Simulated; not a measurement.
A set of 12 reactions (ligand exchange), with CCSD(T)/CBS values in kJ/mol:

```
                                                                reaction      ΔE
                      `O[SiH2]BO[SiH3]` + HCl → `[SiH3]OBCl` + `O[SiH3]`  -131.8
                  `[NH2][SnH2][SiH2]O` + HCl → `O[SiH2][SnH2][Cl]` + NH₃  -100.5
`[NH2][AlH][Br]` + `[SiH3]N[SiH3]` → `[NH2][AlH][N]([SiH3])[SiH3]` + HBr    64.7
           `[SiH3]C1=CN1[SiH3]` + `C#CO` → `C#CO[SiH3]` + `[SiH3]C1=CN1`   -64.7
            `N#C[SiH2]CF` + `[NH2][AlH2]` → `FC[SiH2][NH][AlH2]` + `C#N`   -43.4
                      `F[CH2][SnH2][Br]` + HCl → `[Cl][SnH2][Br]` + `CF`  -124.2
        `[SiH3][O][In]([Cl])[Cl]` + H–F → `[F][In]([Cl])[O][SiH3]` + HCl    64.9
                               `C=N[SiH2]Cl` + HBr → `C=N[SiH2]Br` + HCl    12.1
              `CB[SiH](C)F` + `[OH][AlH2]` → `C[SiH](F)[O][AlH2]` + `BC`  -165.6
            `O[SiH]1[CH2][AlH]1` + H₂Se → `[SeH][SiH]1[CH2][AlH]1` + H₂O     7.4
      `C#[C][Ti]([F])([F])[Cl]` + H₂S → `[F][Ti]([F])([SH])[Cl]` + `C#C`   -67.3
    `C[Si](C)(C)[Al]([F])[Cl]` + H–F → `[F][Al]([F])[Cl]` + `C[SiH](C)C`  -168.5
```

Isolated molecules relaxed with PBE0-D4/def2-TZVP; ΔE leaves out vibrations. CBS: MP2 limit from def2 TZ/QZ plus the TZ coupled-cluster correction, frozen cores. This one scheme is used for every species. DFT in def2-TZVPP. Elements past krypton have def2 core potentials. For Br, In, Se, Sn, Ti outer-core shells are correlated without core-valence functions, which leaves a few kJ/mol of doubt a bond. Scalar relativity is left out up to krypton. One conformer a species, not always the lowest. Close contacts that the SMILES don't draw, and that count in the energies: Al···F 2.01 Å in `FC[SiH2][NH][AlH2]`.

Q: Give the mean, mean absolute and largest difference (level minus CCSD(T)/CBS, kJ/mol) for: PBE-D4, r2SCAN-D4, ωB97M-V, B2PLYP, r2SCAN, PBE0, HF/def2-TZVPP, MP2/def2-TZVPP, HF/def2-QZVPP, MP2/def2-QZVPP, SCS-MP2/def2-QZVPP, HF/CBS(def2), MP2/CBS(def2), CCSD/CBS(def2). (Estimate.)

A: the program gave:
| level | mean | mean absolute | largest |
| --- | --- | --- | --- |
| PBE-D4 | 6.8 | 9.6 | 25.6 |
| r2SCAN-D4 | 0.0 | 3.4 | -6.6 |
| ωB97M-V | 0.1 | 2.7 | 8.9 |
| B2PLYP | -0.3 | 5.2 | 10.9 |
| r2SCAN | -0.1 | 4.1 | -7.5 |
| PBE0 | 4.3 | 5.4 | 15.1 |
| HF/def2-TZVPP | -5.1 | 17.1 | -29.6 |
| MP2/def2-TZVPP | -1.0 | 3.3 | -9.6 |
| HF/def2-QZVPP | -6.3 | 17.7 | -33.5 |
| MP2/def2-QZVPP | -2.3 | 3.5 | -9.8 |
| SCS-MP2/def2-QZVPP | -2.5 | 4.3 | -12.5 |
| HF/CBS(def2) | -6.5 | 17.8 | -34.0 |
| MP2/CBS(def2) | -2.6 | 4.2 | -10.1 |
| CCSD/CBS(def2) | -0.5 | 2.7 | -5.3 |

The largest T1 diagnostic in the set is 0.025, for `[F][Ti]([F])([SH])[Cl]` (customary mark 0.02).

CCSD(T)/CBS is a level of theory with its own doubt, and the functionals carry their triple-zeta basis error, so these figures describe this set and don't rank the functionals.

Wall-clock times of runs on species here (2 to 16 atoms): PBE-D4/def2-TZVPP single point (42 runs), 0.2 to 4.4 s each on 2 to 4 threads, plus one NVIDIA H100 GPU for one of the runs; B97M-V/def2-TZVPP single point (33 runs), 0.45 to 19 s each on 2 to 4 threads, plus one NVIDIA H100 GPU for one of the runs; MP2/def2-QZVPP single point (25 runs), 4.3 to 56 s each on 2 to 4 threads, plus one NVIDIA H100 GPU for one of the runs; PBE0-D4/def2-TZVP vibrational analysis (33 runs), 0.8 s to 4.1 min each on 2 to 4 threads, plus one NVIDIA H100 GPU for one of the runs. They ran on various AMD EPYC, Arm Neoverse and Intel Xeon processors (where recorded). Some hosts and some GPUs were shared with other jobs. The program was a development build.
